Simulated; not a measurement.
Isoelectronic series with 14 electrons, each ion in its NIST ground configuration. Method: non-relativistic Kohn-Sham, PBE, spin-polarised, spherical densities, point nucleus; open shells are filled with parallel spins first (spin-orbit coupling, left out, can overturn this in heavy ions); computed with a radial shooting solver on a logarithmic mesh with Libxc functionals. Total energies (hartree) and mean radii <r> (bohr):

ion    configuration  E (hartree)   3p up  3s down   3s up  2p down
Cf84+   [Ne] 3s2 3p2  -20122.0793  0.1385   0.1478  0.1476  0.05354
Fm86+   [Ne] 3s2 3p2  -20976.5432  0.1355   0.1446  0.1445  0.05242
No88+   [Ne] 3s2 3p2  -21848.7849  0.1327   0.1416  0.1414  0.05134
Rf90+   [Ne] 3s2 3p2  -22738.8045  0.1299   0.1386  0.1385  0.05031
Sg92+   [Ne] 3s2 3p2  -23646.6020  0.1272   0.1358  0.1357  0.04932
Hs94+   [Ne] 3s2 3p2  -24572.1774  0.1247   0.1332  0.1331  0.04836
Ds96+   [Ne] 3s2 3p2  -25515.5306  0.1223   0.1306  0.1305  0.04745

Run times: 7 timed runs behind this took 0.13 s of wall time each, on one thread (processor not recorded).
